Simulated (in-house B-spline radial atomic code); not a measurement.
Ionisation energies along the 28-electron series, configuration [Ar] 3d10, as differences of self-consistent energies. NIST's values go from ground level to ground level; the uncertainty of those that are theory runs from under 0.1 % in few-electron ions to several per cent in heavy many-electron ones. Computed with an all-electron radial atomic-structure program (B-spline basis): non-relativistic Hartree-Fock, average of the configuration, point nuclei.

For ions that NIST doesn't list, the configuration is carried over from the isoelectronic series.

This level leaves out relativity, spin-orbit splitting included, which matters for heavy ions.

```csv
ion,configuration after,ionisation energy (eV),IE/(q+1)² (eV),-ε less Coulomb ΔSCF (eV),tabulated value (eV),tabulated kind,computed minus tabulated (eV)
Bh79+,[Ar] 3d9,10966.3,1.7135,3.9178,10930,tabulated theory,36
Hs80+,[Ar] 3d9,11226.6,1.7111,3.9182,11200,tabulated theory,27
Mt81+,[Ar] 3d9,?,?,?,?,tabulated theory,?
Ds82+,[Ar] 3d9,11756.3,1.7065,3.9192,11730,tabulated theory,26
Rg83+,[Ar] 3d9,?,?,?,-,-,-
Cn84+,[Ar] 3d9,?,?,?,-,-,-
Fl86+,[Ar] 3d9,12851.9,1.698,3.921,-,-,-
Mc87+,[Ar] 3d9,13133.4,1.6959,3.9215,-,-,-
Lv88+,[Ar] 3d9,13417.9,1.694,3.9219,-,-,-
Ts89+,[Ar] 3d9,13705.4,1.692,3.9223,-,-,-
Og90+,[Ar] 3d9,13996.0,1.6901,3.9228,-,-,-
```

Question: Fill in the row of Mt81+.

Answer: ionisation energy (eV): 11489.9; IE/(q+1)² (eV): 1.7088; -ε less Coulomb ΔSCF (eV): 3.9187; tabulated value (eV): 11460; computed minus tabulated (eV): 30.

Question: Fill in the row of Rg83+.

Answer: ionisation energy (eV): 12025.7; IE/(q+1)² (eV): 1.7043; -ε less Coulomb ΔSCF (eV): 3.9197.

Question: Fill in the row of Cn84+.

Answer: ionisation energy (eV): 12298.1; IE/(q+1)² (eV): 1.7022; -ε less Coulomb ΔSCF (eV): 3.9201.

Timing: 22 timed runs behind this took 0.03 to 0.1 s of wall time each (median 0.05 s), on one thread (processor not recorded).
